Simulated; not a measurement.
Values are calculated unless marked as measured or tabulated.
Fm VI, configuration [Rn] 5f9. Code: a radial shooting solver on a logarithmic mesh with Libxc functionals. Model: scalar-relativistic Kohn-Sham, BLYP, spin-polarised, spherical densities, finite nucleus; open shells are filled with parallel spins first (spin-orbit coupling, left out, can overturn this in heavy ions); Fermi nuclear charge, rms radius 5.89 fm (estimated from 0.836 A^(1/3) + 0.57 fm).

Unscreened Slater integrals over Kohn-Sham orbitals (cm^-1). They are taken over the spin-up orbitals.

integral,value
"F0(5f,5f)",201070
"F2(5f,5f)",101630
"F4(5f,5f)",67028
"F6(5f,5f)",49469
"F0(5f,6p)",154590
"F2(5f,6p)",67058
"G2(5f,6p)",39391
"G4(5f,6p)",30099
"F0(5f,6s)",177150
"G3(5f,6s)",52551
"F0(6p,6p)",135120
"F2(6p,6p)",74440
"F0(6p,6s)",146740
"G1(6p,6s)",90858
"F0(6s,6s)",163900

Derived for the open shells (J is the average intra-shell exchange parameter used in DFT+U). 5f: F4/F2 = 0.660, F6/F2 = 0.487, J = (286 F2 + 195 F4 + 250 F6)/6435 = 8470 cm^-1.

The run behind this needed 0.33 s (wall time) on one thread (processor not recorded).
